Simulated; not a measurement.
Reactions of `[OH][GaH][Br]`.

Isolated molecules relaxed with PBE0-D4/def2-TZVP; ΔE leaves out vibrations. CCSD(T)/CBS is the MP2 limit (def2-TZVPP, def2-QZVPP) plus CCSD(T) − MP2 in def2-TZVPP, frozen cores. This one scheme is used for every species, atoms too. Functionals use def2-TZVPP. No spin–orbit coupling; open shells (•) take unrestricted orbitals. Spin–orbit coupling would lower the free atoms: a little for O; clearly for Br, Ga. def2 core potentials past Kr. Bonds to Br, Ga, Ge, In, Se are less sure, by a few kJ/mol each and by 10 to 20 or more in all where they break to atoms, as the def2 sets lack core-valence functions. Scalar relativity is left out up to krypton. One conformer a species, not always the lowest. Close contacts that the SMILES don't draw, and that count in the energies: Ga···F 2.17 Å in `FC([SiH3])[O][GaH][Br]`; O···B 1.68 Å in `BCO`.

| reaction | PBE-D4 (kJ/mol) | CCSD/CBS(def2) (kJ/mol) | CCSD(T)/CBS(def2) (kJ/mol) |
| --- | --- | --- | --- |
| `[OH][GaH][Br]` + NH₃ → `[NH2][GaH][OH]` + HBr | 99 | 94 | 93 |
| `[OH][GaH][Br]` + `O=COC(F)[SiH3]` → `FC([SiH3])[O][GaH][Br]` + `O=CO` | -10 | -6 | -8 |
| `[OH][GaH][Br]` → Br• + Ga• + 2 H• + O• | 1458 | 1441 | 1468 |
| `[OH][GaH][Br]` + `OCBO[SiH3]` → `[OH][Ga]([Br])[O][SiH3]` + `BCO` | 77 | 82 | 76 |
| `[OH][GaH][Br]` + HCl → `[Cl][GaH][Br]` + H₂O | -52 | -55 | -54 |
| `[OH][GaH][Br]` + `O[SiH2][SiH2][SeH]` → `O[SiH2][GaH][OH]` + `[SeH][SiH2]Br` | 30 | 29 | 29 |
| `[OH][GaH][Br]` + `B[SiH2]C=N` → `N=[CH][GaH][OH]` + `B[SiH2]Br` | 56 | 51 | 51 |
| `[OH][GaH][Br]` + `C[NH][InH2]` → `[OH][GaH][NH][InH2]` + `CBr` | 61 | 52 | 49 |
| `[OH][GaH][Br]` + `[NH2][InH2]` → `[OH][GaH][NH][InH2]` + HBr | 85 | 78 | 75 |
| `[OH][GaH][Br]` + `[SiH3][O][GeH]` → `[SiH3][O][GaH][Br]` + `[OH][GeH]` | -6 | -7 | -7 |

Largest T1 diagnostic: 0.016, for `C[NH][InH2]`.

Wall-clock times of runs on species here (2 to 12 atoms): PBE-D4/def2-TZVPP single point (26 runs), 0.25 to 4.4 s each on 2 to 4 threads, plus one NVIDIA H100 GPU for one of the runs; PBE0-D4/def2-TZVP vibrational analysis (23 runs), 0.8 s to 3 min each on 2 to 4 threads, plus one NVIDIA H100 GPU for 3 of the runs. They ran on various AMD EPYC, Arm Neoverse and Intel Xeon processors (where recorded). Some hosts and some GPUs were shared with other jobs. The program was a development build.
